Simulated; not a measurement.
Task: Isoelectronic series with 49 electrons, each ion in its NIST ground configuration. Calculated with a radial shooting solver on a logarithmic mesh with Libxc functionals: scalar-relativistic Kohn-Sham, LDA (Slater exchange, Perdew-Wang correlation), spin-polarised, spherical densities, point nucleus; open shells are filled with parallel spins first (spin-orbit coupling, left out, can overturn this in heavy ions). Total energies (hartree) and orbital eigenvalues (eV) (* marks an orbital that is empty in some or all of the ions):

| ion | configuration | E (hartree) | 4f down* | 4f up | 4d down |
|---|---|---|---|---|---|
| Cm47+ | [Kr] 4d10 4f3 | -29778.6702 | -2374.677 | -2382.887 | -2735.254 |
| Cf49+ | [Kr] 4d10 4f3 | -31334.0042 | -2563.520 | -2572.014 | -2939.570 |
| No53+ | [Kr] 4d10 4f3 | -34615.3617 | -2961.821 | -2970.883 | -3370.005 |

Estimate the row of Fm51+ ([Kr] 4d10 4f3).

Result: E (hartree) -32945.3886; 4f down* -2759.235; 4f up -2768.013; 4d down -3151.147.

Timing: 4 timed runs behind this took 0.22 s of wall time each, on one thread (processor not recorded).
